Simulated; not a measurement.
Input:

Input:
```yaml
crystal:
  periodic: [false, false, false]
  atoms:
    - {symbol: Ge, position_ang: [-0.49936587, -0.04344398, 0.35752797]}
    - {symbol: O, position_ang: [0.73760062, 0.25449783, -0.65934168]}
    - {symbol: O, position_ang: [-1.81092852, -0.01356427, 1.21133741]}
    - {symbol: H, position_ang: [1.56790389, -0.19839581, -0.91844151]}
basis:
  gaussian:
    orbitals: def2-TZVP
hamiltonian:
  xc: b3lyp
  dispersion: d3bj
total_charge: 1
relax: {f_tol: 0.002, max_steps: 150}
```

Predict the final energy.

-2227.80071 Eh (B3LYP-D3(BJ)/def2-TZVP). The basis has 116 functions.
